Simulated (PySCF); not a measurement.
Species: C3H4BF5O2.
InChI=1S/C3H4BF5O2/c5-2-11-4(9)10-1-3(6,7)8/h1-2H2

The closed-shell ground state was solved at several levels (PySCF, density fitting, gas phase, non-relativistic). Geometry: PBE0-D3(BJ)/def2-SVP, one conformer, isolated molecule.

```json
{"level": "wB97X-D/def2-SVPD", "basis functions": "273", "HOMO (eV)": "-11.68", "LUMO (eV)": "1.73", "gap (eV)": "13.41", "dipole (D)": "0.76"}
{"level": "PBE0/pcSseg-1", "basis functions": "207", "HOMO (eV)": "-9.58", "LUMO (eV)": "1.21", "gap (eV)": "10.79", "dipole (D)": "0.85"}
{"level": "HF/pcSseg-2", "basis functions": "452", "HOMO (eV)": "-13.88", "LUMO (eV)": "2.73", "gap (eV)": "16.61", "dipole (D)": "0.77"}
```

Problem. Estimate the row for B3LYP/pcJ-1, a basis of 337 functions; the other rows only guide the guess.

Solution. HOMO -9.32 eV, LUMO 0.93 eV, gap 10.25 eV, dipole 0.85 D.

Problem. Over all these levels, which gives the widest orbital gap and which the narrowest?

Solution. HF/pcSseg-2 (Hartree–Fock, all exact exchange) has the widest, 16.61 eV, and B3LYP/pcJ-1 (global hybrid, 20 % exact exchange) the narrowest, 10.25 eV. Functional and basis both differ between the two, so the spread mixes both effects. The HOMO need not be the same orbital at Hartree–Fock and at DFT levels.

Problem. How far do the dipole and the HOMO energy spread over the levels?

Solution. The dipole runs from 0.76 to 0.85 D (mean 0.80 D) and the HOMO from -13.88 to -9.32 eV.

Wall time of the runs with 15 atoms in the input: PBE0/pcSseg-1 NMR shielding, 31 s; HF/pcSseg-2 NMR shielding, 74 s; TDDFT wB97X-D/def2-SVPD, 74 s; B3LYP/pcJ-1 indirect spin-spin coupling, 2.1 min. They ran on 2 threads of Intel Xeon Platinum 8259CL. This isn't a like-for-like benchmark. The hosts were shared, so the times are rough.
